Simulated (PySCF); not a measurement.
PySCF input file for Si(H)(NH2) (H3NSi), SMILES N[SiH] (connectivity only; charge and spin as stated), neutral, multiplicity 1, PBE/def2-TZVPD. Geometry optimised at B3LYP-D3(BJ)/def2-TZVP.

```python
import numpy as np
from pyscf import gto, scf, dft, lo
from pyscf.data import radii
from pyscf.prop.polarizability import rks as pol

mol = gto.M(
    atom='''
    Si    0.11370988    0.67819776   -0.00000000
    H    -1.39869871    0.90825915    0.00000000
    N    -0.01694000   -1.03036543    0.00000000
    H    -0.87275355   -1.56498170   -0.00000000
    H     0.79809392   -1.62548808    0.00000000
    ''',
    basis='def2-TZVPD',
    charge=0,
    spin=0,
    symmetry=True,
    max_memory=1600,
    verbose=4,
)
mf = dft.RKS(mol, xc='pbe').density_fit(auxbasis='def2-universal-jkfit')
mf.grids.level = 3
mf.conv_tol = 1e-10
mf.max_cycle = 100
mf.kernel()
mf.analyze()

# [left out here: the lines that compute and print the populations, bond orders and multipoles]
```

Program output:

```
PySCF version 2.14.0

[INPUT] verbose = 4
[INPUT] num. atoms = 5
[INPUT] num. electrons = 24
[INPUT] charge = 0
[INPUT] spin (= nelec alpha-beta = 2S) = 0
[INPUT] symmetry True subgroup None
[INPUT] Mole.unit = angstrom
[INPUT] Symbol           X                Y                Z      unit          X                Y                Z       unit  Magmom
[INPUT]  1 Si     0.113709880000   0.678197760000   0.000000000000 AA    0.214880530857   1.281608024694   0.000000000000 Bohr   0.0
[INPUT]  2 H     -1.398698710000   0.908259150000   0.000000000000 AA   -2.643157492682   1.716361043630   0.000000000000 Bohr   0.0
[INPUT]  3 N     -0.016940000000  -1.030365430000   0.000000000000 AA   -0.032011960550  -1.947108470920   0.000000000000 Bohr   0.0
[INPUT]  4 H     -0.872753550000  -1.564981700000   0.000000000000 AA   -1.649265183742  -2.957386802956   0.000000000000 Bohr   0.0
[INPUT]  5 H      0.798093920000  -1.625488080000   0.000000000000 AA    1.508178930481  -3.071727289945   0.000000000000 Bohr   0.0

nuclear repulsion = 50.7940546068298
point group symmetry = Cs
symmetry origin: [-1.57477178e-09  0.00000000e+00  0.00000000e+00]
symmetry axis x: [ 1.00000000e+00 -8.98533416e-10  0.00000000e+00]
symmetry axis y: [8.98533416e-10 1.00000000e+00 0.00000000e+00]
symmetry axis z: [0. 0. 1.]
num. orbitals of irrep A' = 75
num. orbitals of irrep A" = 32
number of shells = 43
number of NR pGTOs = 154
number of NR cGTOs = 107
basis = def2-TZVPD
ecp = {}


[settings echo left out]
init E= -345.800699814993
HOMO (A') = -0.231214850315546  LUMO (A") = -0.11425787827679  gap/eV = 3.18256
cycle= 1 E= -345.791330976996  delta_E= 0.00937  |g|= 0.492  |ddm|= 1.56
HOMO (A") = -0.171007319385411  LUMO (A") = -0.050647915592628  gap/eV = 3.27515
cycle= 2 E= -345.451026575969  delta_E= 0.34  |g|= 1.22  |ddm|= 0.896
HOMO (A') = -0.177671735162981  LUMO (A") = -0.077597242375016  gap/eV = 2.72317
cycle= 3 E= -345.835412008953  delta_E= -0.384  |g|= 0.144  |ddm|= 0.743
[...]
converged SCF energy = -345.843828953676
**** SCF Summaries ****
Total Energy =                        -345.843828953675995
Nuclear Repulsion Energy =              50.794054606829761
One-electron Energy =                 -578.290002880806924
Two-electron Energy =                  181.652119320301182
Two-electron Coulomb Energy =          210.335367719691732
DFT Exchange-Correlation Energy =      -28.683248399390543
HOMO-LUMO gap [eV] =                     2.902113918355929
Wave-function symmetry = A'
occupancy for each irrep:     A'   A"
                              10    2
**** MO energy ****
MO #1 (A' #1), energy= -65.3999713654809 occ= 2
MO #2 (A' #2), energy= -13.9947475227436 occ= 2
MO #3 (A' #3), energy= -5.04309189139495 occ= 2
MO #4 (A" #1), energy= -3.45848025161874 occ= 2
MO #5 (A' #4), energy= -3.45263195549208 occ= 2
MO #6 (A' #5), energy= -3.44842302749889 occ= 2
MO #7 (A' #6), energy= -0.790931287798387 occ= 2
MO #8 (A' #7), energy= -0.469847411951098 occ= 2
MO #9 (A' #8), energy= -0.462478307850375 occ= 2
MO #10 (A' #9), energy= -0.321464900551987 occ= 2
MO #11 (A" #2), energy= -0.267516552481594 occ= 2
MO #12 (A' #10), energy= -0.195646342340595 occ= 2
MO #13 (A" #3), energy= -0.0889956220787562 occ= 0
MO #14 (A' #11), energy= -0.0283905748725672 occ= 0
MO #15 (A' #12), energy= 0.0205749681067485 occ= 0
MO #16 (A' #13), energy= 0.0289020752327769 occ= 0
MO #17 (A' #14), energy= 0.043868731213555 occ= 0
MO #18 (A' #15), energy= 0.056810051817095 occ= 0
MO #19 (A" #4), energy= 0.0697440541786376 occ= 0
MO #20 (A' #16), energy= 0.0928994210833114 occ= 0
MO #21 (A" #5), energy= 0.100496748368653 occ= 0
MO #22 (A' #17), energy= 0.119455504677482 occ= 0
MO #23 (A" #6), energy= 0.131960964224271 occ= 0
MO #24 (A' #18), energy= 0.135662086227719 occ= 0
MO #25 (A' #19), energy= 0.147131866109026 occ= 0
MO #26 (A' #20), energy= 0.167941219701149 occ= 0
MO #27 (A' #21), energy= 0.188839035283583 occ= 0
MO #28 (A" #7), energy= 0.193807413976843 occ= 0
MO #29 (A" #8), energy= 0.220783817336583 occ= 0
MO #30 (A" #9), energy= 0.233086661442377 occ= 0
MO #31 (A' #22), energy= 0.241883538131199 occ= 0
MO #32 (A' #23), energy= 0.253920703922458 occ= 0
MO #33 (A' #24), energy= 0.26562485891239 occ= 0
MO #34 (A' #25), energy= 0.289991491269324 occ= 0
MO #35 (A' #26), energy= 0.307660528127173 occ= 0
MO #36 (A" #10), energy= 0.310850322420613 occ= 0
MO #37 (A' #27), energy= 0.324454744944205 occ= 0
MO #38 (A' #28), energy= 0.332693358076434 occ= 0
MO #39 (A" #11), energy= 0.333132656087703 occ= 0
MO #40 (A' #29), energy= 0.368474335580117 occ= 0
MO #41 (A' #30), energy= 0.400399638340911 occ= 0
MO #42 (A" #12), energy= 0.451134437393147 occ= 0
MO #43 (A' #31), energy= 0.453490406966139 occ= 0
MO #44 (A" #13), energy= 0.498181545555695 occ= 0
MO #45 (A' #32), energy= 0.499441608974596 occ= 0
MO #46 (A' #33), energy= 0.522628574986064 occ= 0
MO #47 (A" #14), energy= 0.555380943062485 occ= 0
MO #48 (A' #34), energy= 0.56272613777886 occ= 0
MO #49 (A' #35), energy= 0.586593504809589 occ= 0
MO #50 (A' #36), energy= 0.651036820641639 occ= 0
MO #51 (A' #37), energy= 0.708750032344465 occ= 0
MO #52 (A' #38), energy= 0.792517388940485 occ= 0
MO #53 (A' #39), energy= 0.838309402328245 occ= 0
MO #54 (A' #40), energy= 0.854224969459915 occ= 0
MO #55 (A" #15), energy= 0.952225297640799 occ= 0
MO #56 (A" #16), energy= 0.982571193241856 occ= 0
MO #57 (A' #41), energy= 1.01227832361724 occ= 0
MO #58 (A' #42), energy= 1.01984984928275 occ= 0
MO #59 (A" #17), energy= 1.03084285162406 occ= 0
MO #60 (A' #43), energy= 1.05604086420701 occ= 0
MO #61 (A" #18), energy= 1.09496275530521 occ= 0
MO #62 (A' #44), energy= 1.10216577514059 occ= 0
MO #63 (A" #19), energy= 1.11686332130073 occ= 0
MO #64 (A' #45), energy= 1.14034256360845 occ= 0
MO #65 (A" #20), energy= 1.21981430655823 occ= 0
MO #66 (A' #46), energy= 1.29419778238447 occ= 0
MO #67 (A" #21), energy= 1.3082019777449 occ= 0
MO #68 (A' #47), energy= 1.30824257200599 occ= 0
MO #69 (A' #48), energy= 1.3856700565779 occ= 0
MO #70 (A' #49), energy= 1.4488335576757 occ= 0
MO #71 (A' #50), energy= 1.47902787932048 occ= 0
MO #72 (A" #22), energy= 1.52391695346316 occ= 0
MO #73 (A' #51), energy= 1.56986520450835 occ= 0
MO #74 (A' #52), energy= 1.60791636405378 occ= 0
MO #75 (A" #23), energy= 1.83620550606978 occ= 0
MO #76 (A" #24), energy= 1.86552203224599 occ= 0
MO #77 (A' #53), energy= 1.8952463921707 occ= 0
MO #78 (A' #54), energy= 1.94481467164586 occ= 0
MO #79 (A" #25), energy= 1.99515227120704 occ= 0
MO #80 (A' #55), energy= 2.1046528760478 occ= 0
MO #81 (A" #26), energy= 2.25403376386865 occ= 0
MO #82 (A' #56), energy= 2.32921734293066 occ= 0
MO #83 (A' #57), energy= 2.42279585571832 occ= 0
MO #84 (A' #58), energy= 2.51462796898189 occ= 0
MO #85 (A' #59), energy= 2.61503752241612 occ= 0
MO #86 (A' #60), energy= 2.64738469557457 occ= 0
MO #87 (A' #61), energy= 2.81852874980894 occ= 0
MO #88 (A' #62), energy= 2.84832857111809 occ= 0
MO #89 (A' #63), energy= 3.11541505766407 occ= 0
MO #90 (A' #64), energy= 3.30771609376319 occ= 0
MO #91 (A" #27), energy= 3.95734274587194 occ= 0
MO #92 (A' #65), energy= 4.09244856327181 occ= 0
MO #93 (A" #28), energy= 4.15028787134656 occ= 0
MO #94 (A" #29), energy= 4.1750362016939 occ= 0
MO #95 (A' #66), energy= 4.32945777473583 occ= 0
MO #96 (A" #30), energy= 4.62572373560779 occ= 0
MO #97 (A' #67), energy= 4.71378935936768 occ= 0
MO #98 (A" #31), energy= 4.71740948786615 occ= 0
MO #99 (A' #68), energy= 4.90371626397785 occ= 0
MO #100 (A' #69), energy= 4.94249084861196 occ= 0
MO #101 (A' #70), energy= 5.2127949682979 occ= 0
MO #102 (A' #71), energy= 5.64514957072394 occ= 0
MO #103 (A" #32), energy= 5.94972866007443 occ= 0
MO #104 (A' #72), energy= 6.17635994353813 occ= 0
MO #105 (A' #73), energy= 6.48119117084048 occ= 0
MO #106 (A' #74), energy= 10.690459053361 occ= 0
MO #107 (A' #75), energy= 31.695836320607 occ= 0
 ** Mulliken pop on meta-lowdin orthogonal AOs  **
 ** Mulliken pop  **
pop of  0 Si 1s           1.99998
pop of  0 Si 2s           1.99956
pop of  0 Si 3s           1.63599
pop of  0 Si 4s           0.00815
pop of  0 Si 5s           0.00044
pop of  0 Si 6s           0.00012
pop of  0 Si 2px          1.99980
pop of  0 Si 2py          1.99979
pop of  0 Si 2pz          1.99973
pop of  0 Si 3px          1.07978
pop of  0 Si 3py          0.65373
pop of  0 Si 3pz          0.34622
pop of  0 Si 4px          0.00470
pop of  0 Si 4py          0.00528
pop of  0 Si 4pz          0.00015
pop of  0 Si 5px          0.00059
pop of  0 Si 5py          0.00154
pop of  0 Si 5pz          0.00027
pop of  0 Si 6px          0.00010
pop of  0 Si 6py          0.00020
pop of  0 Si 6pz          0.00003
pop of  0 Si 3dxy         0.00133
pop of  0 Si 3dyz         0.01384
pop of  0 Si 3dz^2        0.00997
pop of  0 Si 3dxz         0.00026
pop of  0 Si 3dx2-y2      0.00898
pop of  0 Si 4dxy         0.00097
pop of  0 Si 4dyz         0.00015
pop of  0 Si 4dz^2        0.00019
pop of  0 Si 4dxz         0.00000
pop of  0 Si 4dx2-y2      0.00117
pop of  0 Si 5dxy         0.00016
pop of  0 Si 5dyz         0.00070
pop of  0 Si 5dz^2        0.00023
pop of  0 Si 5dxz         0.00000
pop of  0 Si 5dx2-y2      0.00096
pop of  0 Si 4f-3         0.00019
pop of  0 Si 4f-2         0.00000
pop of  0 Si 4f-1         0.00009
pop of  0 Si 4f+0         0.00011
pop of  0 Si 4f+1         0.00010
pop of  0 Si 4f+2         0.00006
pop of  0 Si 4f+3         0.00013
pop of  1 H 1s            1.10322
pop of  1 H 2s            0.00208
pop of  1 H 3s            0.00071
pop of  1 H 2px           0.00203
pop of  1 H 2py           0.00020
pop of  1 H 2pz           0.00002
pop of  1 H 3px           0.00179
pop of  1 H 3py           0.00027
pop of  1 H 3pz           0.00001
pop of  2 N 1s            1.99989
pop of  2 N 2s            1.32976
pop of  2 N 3s            0.00162
pop of  2 N 4s            0.00331
pop of  2 N 5s            0.00121
pop of  2 N 6s            0.00021
pop of  2 N 2px           1.25104
pop of  2 N 2py           1.36265
pop of  2 N 2pz           1.61671
pop of  2 N 3px           0.00113
pop of  2 N 3py           0.00103
pop of  2 N 3pz           0.01089
pop of  2 N 4px           0.00042
pop of  2 N 4py           0.00094
pop of  2 N 4pz           0.00013
pop of  2 N 3dxy          0.00088
pop of  2 N 3dyz          0.00002
pop of  2 N 3dz^2         0.00277
pop of  2 N 3dxz          0.00000
pop of  2 N 3dx2-y2       0.00065
pop of  2 N 4dxy          0.00068
pop of  2 N 4dyz          0.00002
pop of  2 N 4dz^2         0.00052
pop of  2 N 4dxz          0.00000
pop of  2 N 4dx2-y2       0.00013
pop of  2 N 5dxy          0.00068
pop of  2 N 5dyz          0.00063
pop of  2 N 5dz^2         0.00058
pop of  2 N 5dxz          0.00001
pop of  2 N 5dx2-y2       0.00064
pop of  2 N 4f-3          0.00099
pop of  2 N 4f-2          0.00000
pop of  2 N 4f-1          0.00047
pop of  2 N 4f+0          0.00042
pop of  2 N 4f+1          0.00040
pop of  2 N 4f+2          0.00002
pop of  2 N 4f+3          0.00007
pop of  3 H 1s            0.74728
pop of  3 H 2s            0.00471
pop of  3 H 3s            0.00417
pop of  3 H 2px           0.00069
pop of  3 H 2py           0.00046
pop of  3 H 2pz           0.00347
pop of  3 H 3px           0.00036
pop of  3 H 3py           0.00033
pop of  3 H 3pz           0.00133
pop of  4 H 1s            0.74447
pop of  4 H 2s            0.00460
pop of  4 H 3s            0.00403
pop of  4 H 2px           0.00053
pop of  4 H 2py           0.00028
pop of  4 H 2pz           0.00353
pop of  4 H 3px           0.00059
pop of  4 H 3py           0.00028
pop of  4 H 3pz           0.00126
 [note: PySCF takes these on meta-Lowdin orbitals]
 ** Mulliken atomic charges  **
charge of    0Si =      0.22424
charge of    1H =     -0.11032
charge of    2N =     -0.59155
charge of    3H =      0.23721
charge of    4H =      0.24043
Dipole moment(X, Y, Z, Debye): -0.31560, -2.05588,  0.00000
Mulliken charges [-0.0705 -0.0272 -0.2989  0.2062  0.1903] spin [0. 0. 0. 0. 0.]
lowdin charges [ 0.4823 -0.198  -0.2757  0.0025 -0.0112] spin [0. 0. 0. 0. 0.]
meta_lowdin charges [ 0.2242 -0.1103 -0.5915  0.2372  0.2404] spin [0. 0. 0. 0. 0.]
IAO charges [ 0.3066 -0.1366 -0.7214  0.2736  0.2779] spin [0. 0. 0. 0. 0.]
bond order Si1-H2: Mayer 0.981, Wiberg (Lowdin) 1.124
bond order Si1-N3: Mayer 1.550, Wiberg (Lowdin) 2.022
bond order H2-N3: Mayer 0.039, Wiberg (Lowdin) 0.285
bond order Si1-H4: Mayer 0.028, Wiberg (Lowdin) 0.204
bond order N3-H4: Mayer 0.958, Wiberg (Lowdin) 1.112
bond order Si1-H5: Mayer 0.001, Wiberg (Lowdin) 0.229
bond order N3-H5: Mayer 0.988, Wiberg (Lowdin) 1.128
bond order H4-H5: Mayer 0.000, Wiberg (Lowdin) 0.130
dipole / D [-0.3156 -2.0559  0.    ] traceless quadrupole (Buckingham) / D A [[-1.8252 -1.3976  0.    ]
 [-1.3976  2.456   0.    ]
 [ 0.      0.     -0.6307]]
ESP charges [-0.057  -0.0058 -0.4913  0.2772  0.2768]
Isotropic polarizability 45.4240915514
Polarizability anisotropy 11.0455854055
```

The run converged.
